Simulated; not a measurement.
The numbers below are computed, except where a source is named.
Task: Coulomb parameter of the 5d shell of neutral platinum in the model configuration [Xe] 4f14 5d7.5 6s1 6p1.5, as a second difference U = [E(n + 0.5) + E(n - 0.5) - 2 E(n)] / (0.5)^2 with all orbitals relaxed. "Bare": the charge of the atom changes with n. "Screened": the 6p shell takes up the change at fixed total charge, which measures U(5d,5d) + U(6p,6p) - 2 U(5d,6p). Code: a radial shooting solver on a logarithmic mesh with Libxc functionals. Model: scalar-relativistic Kohn-Sham, PBE, spin-unpolarised, spherical densities, finite nucleus; Fermi nuclear charge, rms radius 5.427 fm. Estimate both.

Result: U(bare) = 9.329 eV, U(screened by 6p) = 2.567 eV, against the Slater integral F0(5d,5d) = 15.655 eV with frozen orbitals. The step up makes a negative ion, whose loosely bound charge lowers the bare value.

Cost: 5 timed runs behind this took 0.18 to 0.22 s of wall time each (median 0.21 s), on one thread of Intel Xeon Platinum 8375C. The hosts were shared with other jobs.
